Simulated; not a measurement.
The numbers below are computed, except where a source is named.
Db2+, 103 electrons, occupied as [Rn] 5f14 6d2 7s1 (the NIST ground configuration).

Code: a radial shooting solver on a logarithmic mesh with Libxc functionals. Model: scalar-relativistic Kohn-Sham, PBE, spin-polarised, spherical densities, point nucleus; open shells are filled with parallel spins first (spin-orbit coupling, left out, can overturn this in heavy ions).

Energy parts (eV):
| part | energy |
|---|---|
| total | -1075361.57 |
| kinetic | 1366780.10 |
| electron-nucleus | -2814525.19 |
| Hartree | 388814.73 |
| exchange-correlation | -16431.21 |

Orbitals (lengths in bohr, moments of r in powers of bohr):
orbital	occ.	eigenvalue (eV)	<r^2>
1s up	1	-162394.5	0.0001741
1s down	1	-162394.5	0.0001741
2s up	1	-32064.58	0.002557
2s down	1	-32064.53	0.002557
2p up	3	-25016.34	0.002515
2p down	3	-25016.29	0.002515
3s up	1	-8437.862	0.01651
3s down	1	-8437.849	0.01651
3p up	3	-6540.275	0.01901
3p down	3	-6540.261	0.01901
3d up	5	-5249.920	0.01607
3d down	5	-5249.891	0.01607
4s up	1	-2326.630	0.07432
4s down	1	-2326.591	0.07432
4p up	3	-1712.008	0.09125
4p down	3	-1711.971	0.09125
4d up	5	-1220.185	0.09843
4d down	5	-1220.140	0.09843
4f up	7	-739.2480	0.09106
4f down	7	-739.2078	0.09106
5s up	1	-571.1437	0.2957
5s down	1	-571.0584	0.2957
5p up	3	-371.4147	0.3900
5p down	3	-371.3429	0.3900
5d up	5	-198.6700	0.5166
5d down	5	-198.5925	0.5163
5f up	7	-41.0408	0.9678
5f down	7	-40.7492	0.9507
6s up	1	-102.0985	1.371
6s down	1	-101.5844	1.359
6p up	3	-54.6775	2.233
6p down	3	-53.5464	2.190
6d up	2	-19.4381	5.362
6d down	0	-17.4419	5.260
7s up	1	-21.5566	8.283
7s down	0	-19.3683	8.310
7p up	0	-13.2486	14.81

The highest occupied level is 6d up at -19.438 eV. The density falls to 0.001 e/bohr^3 at r = 4.08 bohr. For comparison, the ionisation energy in NIST's Atomic Spectra Database is 23 eV (theoretical). In exact Kohn-Sham theory the highest level is minus the ionisation energy, but local and semilocal functionals leave it too shallow, through self-interaction and a potential that decays too fast; potentials with the right tail come closer.

Run time: the run behind this needed 0.45 s (wall time) on one thread (processor not recorded).
